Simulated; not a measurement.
Gas-phase electronic energies from the program, PBE0-D4/def2-TZVP geometries. CBS: MP2 limit from def2 TZ/QZ plus the TZ coupled-cluster correction, frozen cores. DFT in def2-TZVPP. B3LYP here is the variant with VWN-RPA as its local correlation; programs differ in this. Each species was taken in one conformer, which may not be the lowest.

Consider the isomerisation: `BCC(O)[SiH3]` → `B[SiH](C)CO`.

`BCC(O)[SiH3]`:

```xyz
14

B    -0.283    1.692    1.544
C     0.432    0.858    0.441
C    -0.400   -0.271   -0.142
O    -0.684   -1.150    0.952
Si    0.483   -1.216   -1.533
H     0.351    2.357    2.312
H    -1.479    1.741    1.588
H     1.412    0.494    0.768
H     0.658    1.601   -0.345
H    -1.336    0.159   -0.529
H    -1.288   -1.835    0.655
H     1.817   -1.674   -1.065
H     0.651   -0.352   -2.735
H    -0.333   -2.405   -1.910
```

`B[SiH](C)CO`:

```xyz
14

B    -1.645    0.090    1.117
Si   -0.418    0.287   -0.468
C    -0.045   -1.430   -1.143
C     1.204    1.119    0.059
O     1.785    0.440    1.170
H    -1.279    0.229    2.253
H    -2.794   -0.212    0.976
H    -1.081    1.112   -1.526
H    -0.958   -1.980   -1.379
H     0.552   -1.350   -2.055
H     0.528   -2.005   -0.413
H     1.939    1.061   -0.750
H     1.065    2.188    0.270
H     1.148    0.453    1.890
```

| level | ΔE (kJ/mol) | difference from CCSD(T)/CBS |
| --- | --- | --- |
| PBE0-D4 | -11.1 | -4.9 |
| B3LYP-D4 | -6.8 | -0.6 |
| ωB97X-V | -5.2 | 1.0 |
| ωB97M-V | -3.2 | 3.0 |
| B2PLYP | -4.8 | 1.4 |
| PBE | -13.2 | -7.0 |
| r2SCAN | -9.7 | -3.5 |
| PBE0 | -11.1 | -4.9 |
| B3LYP | -7.2 | -1.0 |
| MP2/def2-TZVPP | -1.2 | 5.0 |
| SCS-MP2/def2-TZVPP | -0.4 | 5.8 |
| CCSD(T)/def2-TZVPP | -5.1 | 1.1 |
| HF/def2-QZVPP | 0.2 | 6.4 |
| SCS-MP2/def2-QZVPP | -1.1 | 5.1 |
| HF/CBS(def2) | 0.2 | 6.4 |
| CCSD/CBS(def2) | -6.2 | 0.0 |
| CCSD(T)/CBS | -6.2 | 0 |

Largest T1 diagnostic among the species: 0.011.

CCSD(T)/CBS has its own doubt, a few kJ/mol and more with outer-core shells, so smaller differences from it don't rank the levels.

Wall times of runs on species here (14 atoms): PBE0-D4/def2-TZVPP single point (2 runs), 2.5 to 4.5 s each; B97M-V/def2-TZVPP single point, 6.5 s; wB97X-V/def2-TZVPP single point (2 runs), 6 to 12 s each; MP2/def2-QZVPP single point (2 runs), 21 to 54 s each; PBE0-D4/def2-TZVP relaxation (2 runs), 37 to 43 s each; CCSD(T)/def2-TZVPP single point (2 runs), 2.8 to 5.7 min each. They ran on 4 threads of AMD EPYC 9B14 or Arm Neoverse V1. The hosts were shared, so the times are rough. The program was a development build.
